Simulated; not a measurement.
Input:
A basis named .json is the Basis Set Exchange file of that set.

Input:
```yaml
crystal:
  periodic: [false, false, false]
  atoms:
    - {symbol: Cd, position_ang: [-0.25348114, -0.15121435, -0.20638745]}
    - {symbol: C, position_ang: [1.29567546, 0.77293611, 1.05495482]}
    - {symbol: H, position_ang: [1.75467220, -0.08341125, 1.53686241]}
    - {symbol: H, position_ang: [0.71897939, 1.41798297, 1.70885077]}
    - {symbol: H, position_ang: [1.91939039, 1.28610057, 0.33115536]}
basis:
  gaussian:
    orbitals: def2-TZVPPD.json
    fitting: {mean_field: def2-universal-jkfit, correlation: def2-TZVPPD-RIFIT.json}
total_charge: 1
magnetization: {spin_polarized: false}
correlation: {method: mp2, electrons: outside_noble_gas}
```

Task: Which total energy does the run end on?

Result: -206.83120 Eh (RI-MP2/def2-TZVPPD). The basis has 144 functions.
